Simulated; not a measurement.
Results of a calculation; reference values are marked as such.
Question: All-electron atom: Ra LXII in [Ne] 3s2 3p5.75 3d9 4p0.25 (fractional occupations, a model configuration). Level of theory: Dirac Kohn-Sham, BLYP, spin-unpolarised, spherical densities, point nucleus; open shells are shared between the two j in proportion to 2j + 1 (a radial shooting solver on a logarithmic mesh with Libxc functionals). Some entries of the table are withheld. Estimate them.

| orbital | occ. | eigenvalue (hartree) | <1/r> (bohr^-1) |
|---|---|---|---|
| 1s1/2 | 2 | (1) | 113.8 |
| 2s1/2 | 2 | -843.1351 | 28.59 |
| 2p1/2 | 2 | -817.8984 | 28.48 |
| 2p3/2 | 4 | -703.9633 | 21.73 |
| 3s1/2 | 2 | -305.7424 | 10.73 |
| 3p1/2 | 1.91667 | -294.8514 | (2) |
| 3p3/2 | 3.83333 | -267.2828 | (3) |
| 3d3/2 | 3.6 | (4) | (5) |
| 3d5/2 | 5.4 | (6) | (7) |
| 4p1/2 | 0.0833333 | -149.4901 | (8) |
| 4p3/2 | 0.166667 | -139.5662 | (9) |

Answer: 
(1) 1s1/2 eigenvalue (hartree): -3968.209
(2) 3p1/2 <1/r> (bohr^-1): 10.63
(3) 3p3/2 <1/r> (bohr^-1): 8.845
(4) 3d3/2 eigenvalue (hartree): -250.7188
(5) 3d3/2 <1/r> (bohr^-1): 8.719
(6) 3d5/2 eigenvalue (hartree): -244.8531
(7) 3d5/2 <1/r> (bohr^-1): 8.344
(8) 4p1/2 <1/r> (bohr^-1): 5.248
(9) 4p3/2 <1/r> (bohr^-1): 4.606

Timing: the calculation behind this took 0.12 s of wall time on one thread (processor not recorded).
